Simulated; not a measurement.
The rhodium ion Rh44+, configuration 1s1. Method: Dirac Kohn-Sham, LDA (Slater exchange, Perdew-Wang correlation), spin-unpolarised, spherical densities, point nucleus; computed with a radial shooting solver on a logarithmic mesh with Libxc functionals.

Normalised radial functions P(r) = r R(r) (large component), r in bohr:

r	1s1/2	2s1/2
0.001351	0.8920	0.3274
0.001624	1.0484	0.3846
0.001967	1.2375	0.4535
0.002384	1.4561	0.5330
0.002888	1.7064	0.6236
0.003472	1.9777	0.7213
0.004207	2.2938	0.8341
0.005097	2.6419	0.9568
0.006127	3.0011	1.0810
0.007423	3.3940	1.2129
0.008995	3.7912	1.3393
0.0109	4.1721	1.4490
0.0131	4.4962	1.5241
0.01587	4.7585	1.5515
0.01923	4.9053	1.5027
0.02312	4.9018	1.3593
0.02801	4.7172	1.0834
0.03394	4.3338	0.6599
0.04113	3.7639	0.0858
0.04943	3.0853	-0.5831
0.0599	2.3137	-1.3463
0.07258	1.5714	-2.0771
0.08724	0.9694	-2.6279
0.1057	0.5082	-2.9243
0.1281	0.2237	-2.8581
0.1552	0.0797	-2.4432
0.1865	0.0233	-1.8299
0.226	0.0048	-1.1466
0.2739	0.0007	-0.5892
0.3292	0.0001	-0.2497
0.3989	0.0000	-0.0775

1s1/2: eigenvalue -27907 eV, 0 radial nodes, <r> = 0.0322 bohr, 90 % of the charge inside 0.0576 bohr. 2s1/2 (empty): eigenvalue -6921.1 eV, 1 radial node at r = 0.0422 bohr, <r> = 0.129 bohr, 90 % of the charge inside 0.198 bohr.

Time and hardware: the calculation behind this needed 0.02 s (wall time) on one thread of Arm Neoverse V2. The host was shared, so the time is rough.
